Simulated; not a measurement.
The numbers below are computed, except where a source is named.
Dy4+, configuration [Kr] 4d10 4f8 5s2 5p5 6s1 (not the ground configuration). Level of theory: scalar-relativistic Kohn-Sham, BP86, spin-polarised, spherical densities, point nucleus; open shells are filled with parallel spins first (spin-orbit coupling, left out, can overturn this in heavy ions) (a radial shooting solver on a logarithmic mesh with Libxc functionals).

Unscreened Slater integrals over Kohn-Sham orbitals (cm^-1). They are taken over the spin-up orbitals. Empty in this configuration: 5d.

integral,value
"F0(6s,6s)",73183
"F0(6s,4f)",94918
"G3(6s,4f)",4419.3
"F0(6s,5p)",88231
"G1(6s,5p)",8459.7
"F0(6s,5s)",89947
"G0(6s,5s)",5083.5
"F0(6s,5d)",83572
"G2(6s,5d)",20607
"F0(4f,4f)",270300
"F2(4f,4f)",129740
"F4(4f,4f)",81638
"F6(4f,4f)",58798
"F0(4f,5p)",169890
"F2(4f,5p)",58539
"G2(4f,5p)",28187
"G4(4f,5p)",22442
"F0(4f,5s)",187780
"G3(4f,5s)",33234
"F0(4f,5d)",135470
"F2(4f,5d)",36724
"F4(4f,5d)",18319
"G1(4f,5d)",15774
"G3(4f,5d)",13651
"G5(4f,5d)",10634
"F0(5p,5p)",141310
"F2(5p,5p)",76713
"F0(5p,5s)",149730
"G1(5p,5s)",101020
"F0(5p,5d)",120580
"F2(5p,5d)",60958
"G1(5p,5d)",72984
"G3(5p,5d)",45590
"F0(5s,5s)",160420
"F0(5s,5d)",125130
"G2(5s,5d)",48405
"F0(5d,5d)",107750
"F2(5d,5d)",57481
"F4(5d,5d)",38612

Derived for the open shells (J is the average intra-shell exchange parameter used in DFT+U). 4f: F4/F2 = 0.629, F6/F2 = 0.453, J = (286 F2 + 195 F4 + 250 F6)/6435 = 10520 cm^-1. 5p: J = F2/5 = 15340 cm^-1.

The calculation behind this took 0.43 s on one thread (processor not recorded).
